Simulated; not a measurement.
**Match the barriers**

Saddle point of C2H7AlBrF, singlet (C₂H₆AlF ([CH3][Al]([CH3])[F]) + HBr → CH₃AlBrF ([CH3][Al]([F])[Br]) + CH₄; bonds formed: C2–H5; dative contacts that become bonds: Al1–Br6; bonds broken: Al1–C2, H5–Br6), PBE0-D4/def2-TZVP structure:

```
12
angstrom
Al -0.3969 0.5046 0.2212
C 1.4577 -0.1036 0.7125
C -1.0622 0.2094 -1.5735
F -0.8835 1.8146 1.1102
H 0.1402 -1.0058 1.4224
Br -1.2740 -1.5462 1.7029
H 1.8537 -0.8716 0.0446
H 1.8044 -0.3097 1.7300
H 1.9574 0.8435 0.4536
H -2.1439 0.3618 -1.6201
H -0.6039 0.9069 -2.2815
H -0.8490 -0.8040 -1.9224
```

Basis: def2-TZVPP, with def2-QZVPP for the basis limit; cores frozen in the correlated methods. Filled d shells of the heavier atoms are correlated. The def2 sets are not built for correlating such inner shells, so the correlated values are less sure here. B3LYP uses VWN-RPA correlation. Extrapolation: Hartree–Fock as exp(−7.88 √X), correlation as X^−2.97. Four methods, as single points on the PBE0-D4 structures, gave these electronic barriers from the start structure: 28.4, 34.6, 45.7, 72.0 kJ/mol.

Task: The methods were, in alphabetical order, B3LYP-D4, BHLYP-D4, BLYP-D4, HF. Which gave which? (A judgement: the text doesn't fix the answer.)

Result: The calculation gives: BLYP-D4 28.4; B3LYP-D4 34.6; BHLYP-D4 45.7; HF 72.0 kJ/mol. For comparison, CCSD(T) at an estimated basis limit (MP2 extrapolated from triple and quadruple zeta, plus CCSD(T) − MP2 in triple zeta) gives 40.0 kJ/mol.

No T1 diagnostic of these runs exceeds 0.010.

Labels in which every atom is bracketed show which atoms are joined, not bond orders.

For scale, one of the runs: CCSD(T)/def2-TZVPP, 281 basis functions, launched by `dft run in.yaml --threads 8 --pin off --events-out ev --progress --plain --max-ram 19148MiB`. The run took 4.2 min on 8 CPU threads of an Arm Neoverse V1 (shared host), with 8.3 GiB of host memory at its peak.
